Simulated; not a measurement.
```yaml
crystal:
  periodic: [false, false, false]
  atoms:
    - {symbol: O, position_ang: [-3.536899, -1.617818, 0.314799]}
    - {symbol: C, position_ang: [-2.607256, -0.931037, 0.205244]}
    - {symbol: N, position_ang: [-1.642298, -0.219231, 0.091617]}
    - {symbol: Zr, position_ang: [-0.029017, 0.988379, -0.099463]}
    - {symbol: F, position_ang: [-0.125865, 1.922983, -1.741219]}
    - {symbol: F, position_ang: [0.003956, 2.234387, 1.323414]}
    - {symbol: N, position_ang: [1.652647, -0.137526, -0.056266]}
    - {symbol: C, position_ang: [2.658045, -0.800300, -0.031189]}
    - {symbol: O, position_ang: [3.626698, -1.439849, -0.006939]}
basis:
  gaussian: {orbitals: cc-pVTZ-DK, fitting: {mean_field: cc-pVTZ-jkfit}}
magnetization: {spin_polarized: true, initial_magnetization: 2}
hamiltonian: {xc: {name: HSE06}}
correlation: {method: rpa}
```

```sh
$ dft run in.yaml --threads 4 --pin off --events-out ev --progress --plain --max-ram 11315MiB
```

(1) How does the program answer? (Best estimate.)

## Answers

(1) Computed: The program refused the input.
```
Functional definition: HSE06
Error: <dir> the basis set cc-pVTZ-JKFIT has no functions for Zr
```

HSE06 is defined as in plane-wave codes.
